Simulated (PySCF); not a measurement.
Al(F)(Cl)2(OH2) (AlCl2FH2O), SMILES O.[F][Al]([Cl])[Cl] (of its parts, which are bonded in the computed structure), neutral, multiplicity 1.

Geometry: PBE-D3(BJ)/def2-SVP.

Calculation: PBE-D3(BJ)/def2-SVP run with PySCF 2.14.0.

Frequencies are harmonic and unscaled.

List the normal modes with their intensities. (Estimate from the structure and the level; the computed values follow.)


```json
[
 {"mode": "1", "ν (cm⁻¹)": "112", "IR (km/mol)": "1.1", "moving atoms (share of kinetic energy)": "O 36 %, Cl 26 %, F 21 %, H 14 %"},
 {"mode": "2", "ν (cm⁻¹)": "126", "IR (km/mol)": "6.9", "moving atoms (share of kinetic energy)": "O 42 %, Cl 32 %, F 11 %, H 11 %"},
 {"mode": "3", "ν (cm⁻¹)": "149", "IR (km/mol)": "8.4", "moving atoms (share of kinetic energy)": "Cl 49 %, Al 20 %, F 16 %, H 8 %"},
 {"mode": "4", "ν (cm⁻¹)": "195", "IR (km/mol)": "19.4", "moving atoms (share of kinetic energy)": "F 48 %, Cl 32 %, Al 9 %, H 9 %"},
 {"mode": "5", "ν (cm⁻¹)": "222", "IR (km/mol)": "70.5", "moving atoms (share of kinetic energy)": "Al 27 %, F 26 %, O 22 %, Cl 17 %"},
 {"mode": "6", "ν (cm⁻¹)": "268", "IR (km/mol)": "64.0", "moving atoms (share of kinetic energy)": "H 90 %"},
 {"mode": "7", "ν (cm⁻¹)": "403", "IR (km/mol)": "7.5", "moving atoms (share of kinetic energy)": "Cl 57 %, O 17 %, F 11 %, Al 9 %"},
 {"mode": "8", "ν (cm⁻¹)": "457", "IR (km/mol)": "68.7", "moving atoms (share of kinetic energy)": "Al 49 %, O 31 %, Cl 13 %"},
 {"mode": "9", "ν (cm⁻¹)": "517", "IR (km/mol)": "253.3", "moving atoms (share of kinetic energy)": "H 49 %, O 21 %, Cl 15 %, Al 14 %"},
 {"mode": "10", "ν (cm⁻¹)": "604", "IR (km/mol)": "142.3", "moving atoms (share of kinetic energy)": "H 38 %, Al 33 %, Cl 13 %, F 8 %"},
 {"mode": "11", "ν (cm⁻¹)": "675", "IR (km/mol)": "119.9", "moving atoms (share of kinetic energy)": "H 60 %, Al 21 %, O 9 %"},
 {"mode": "12", "ν (cm⁻¹)": "843", "IR (km/mol)": "123.8", "moving atoms (share of kinetic energy)": "Al 48 %, F 45 %"},
 {"mode": "13", "ν (cm⁻¹)": "1551", "IR (km/mol)": "87.7", "moving atoms (share of kinetic energy)": "H 93 %"},
 {"mode": "14", "ν (cm⁻¹)": "3599", "IR (km/mol)": "61.4", "moving atoms (share of kinetic energy)": "H 96 %"},
 {"mode": "15", "ν (cm⁻¹)": "3694", "IR (km/mol)": "175.3", "moving atoms (share of kinetic energy)": "H 93 %"}
]
```
